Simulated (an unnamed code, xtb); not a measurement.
One start relaxed at several levels (xtb for GFN2-xTB, else the unnamed code in def2-TZVP; the unnamed code runs restricted): C4H12Si, drawn as C[Si](C)(C)C.

```xyz
17

C     -1.8332    -0.1930     0.2943
C      0.8309     0.5386     1.5823
C      0.7164    -1.6320    -0.5546
C      0.2859     1.2864    -1.3220
Si     0.0000     0.0000     0.0000
H     -2.0025    -0.9576     1.0800
H     -2.2585     0.7770     0.6240
H     -2.3265    -0.5131    -0.6462
H      0.6608    -0.2261     2.3677
H      0.4050     1.5085     1.9115
H      1.9202     0.6532     1.4070
H      1.8057    -1.5169    -0.7294
H      0.5463    -2.3962     0.2312
H      0.2223    -1.9518    -1.4950
H     -0.2081     0.9660    -2.2622
H     -0.1400     2.2561    -0.9920
H      1.3754     1.4008    -1.4966
```
Charge 0, spin multiplicity 1.

Bonds are judged by distance (1.2 times the sum of covalent radii, 1.32 for bridging hydrogen, 1.5 where pieces are held stiffly; atoms across a flat four-ring of two O, N, S or halogen bridges, and doubly bridged s-block atoms, are not joined).

```csv
level,first stationary point,lowering from it (kcal/mol),final structure,point group,C–Si bonds (Å),C–H bonds (Å),lowest mode (cm⁻¹),"rough cost (core-s, shared machine)"
GFN2-xTB,minimum,0.0,same bonds,Td,1.909,1.086,88,-
PBE,minimum,0.0,same bonds,Td,1.889,1.101,139,400
PBE0,minimum,0.0,same bonds,Td,1.878,1.094,142,200
```

GFN2-xTB: Another start of this set ends 9.41 kcal/mol lower at this level (CCC[SiH2]C; Cs).
